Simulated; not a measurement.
Ionisation ladder of lead, from Pb XLV to Pb LXVI. Each ion is in the ground configuration listed by NIST, and IE = E(next ion) - E(this ion). Calculated with a radial shooting solver on a logarithmic mesh with Libxc functionals: non-relativistic Kohn-Sham, TPSS, spin-polarised, spherical densities, point nucleus; open shells are filled with parallel spins first (spin-orbit coupling, left out, can overturn this in heavy ions); meta-GGA in the generalised Kohn-Sham scheme; relativity is left out, which matters for an element this heavy.

species,configuration,E (hartree),"IE, Delta-SCF (eV)",<r> HOMO (bohr),"IE, NIST (eV)",kind,error (eV)
Pb XLV,[Kr] 4d2,-18239.5673,2208.2,0.363,2230,theory,-21.8
Pb XLVI,[Kr] 4d1,-18158.4190,2270.0,0.361,2292,theory,-22.0
Pb XLVII,[Kr],-18074.9968,2509.1,0.372,2543,theory,-33.9
Pb XLVIII,[Ar] 3d10 4s2 4p5,-17982.7874,2568.0,0.370,2605,theory,-37.0
Pb XLIX,[Ar] 3d10 4s2 4p4,-17888.4159,2625.7,0.368,2671,theory,-45.3
Pb L,[Ar] 3d10 4s2 4p3,-17791.9219,2703.3,0.366,2735,theory,-31.7
Pb LI,[Ar] 3d10 4s2 4p2,-17692.5775,2763.4,0.365,2965,theory,-201.6
Pb LII,[Ar] 3d10 4s2 4p1,-17591.0257,2822.3,0.363,3036,theory,-213.7
Pb LIII,[Ar] 3d10 4s2,-17487.3081,2977.3,0.367,3211,theory,-233.7
Pb LIV,[Ar] 3d10 4s1,-17377.8952,3042.9,0.365,3282,semi-emp.,-239.2
Pb LV,[Ar] 3d10,-17266.0720,5437.4,0.157,5414,theory,+23.4
Pb LVI,[Ar] 3d9,-17066.2528,5580.0,0.156,5555,theory,+25.0
Pb LVII,[Ar] 3d8,-16861.1919,5723.5,0.155,5703,theory,+20.5
Pb LVIII,[Ar] 3d7,-16650.8579,5867.7,0.154,5862,theory,+5.7
Pb LIX,[Ar] 3d6,-16435.2245,6012.3,0.153,6015,theory,-2.7
Pb LX,[Ar] 3d5,-16214.2748,6202.2,0.152,6162,theory,+40.2
Pb LXI,[Ar] 3d4,-15986.3491,6352.4,0.151,6442,theory,-89.6
Pb LXII,[Ar] 3d3,-15752.9018,6503.5,0.150,6597,theory,-93.5
Pb LXIII,[Ar] 3d2,-15513.9035,6655.2,0.149,6767,theory,-111.8
Pb LXIV,[Ar] 3d1,-15269.3300,6807.3,0.148,6924,theory,-116.7
Pb LXV,[Ar],-15019.1664,7226.2,0.171,7362,theory,-135.8
Pb LXVI,[Ne] 3s2 3p5,-14753.6089,7354.7,0.171,7500,theory,-145.3

Reference values: NIST Atomic Spectra Database (exp. = measured, semi-emp. = semi-empirical, theory = theoretical value adopted there). The ionisation energy per charge of the ion left behind rises most, in proportion, at Pb LV ([Ar] 3d10), from 56.349 to 98.861 eV. Relativity is left out here, which matters for elements this heavy. Open shells are spherical and high-spin; term and fine-structure splittings are not resolved.

Time and hardware: 23 timed runs behind this needed 0.09 to 0.15 s of wall time each (median 0.11 s), on one thread (processor not recorded).
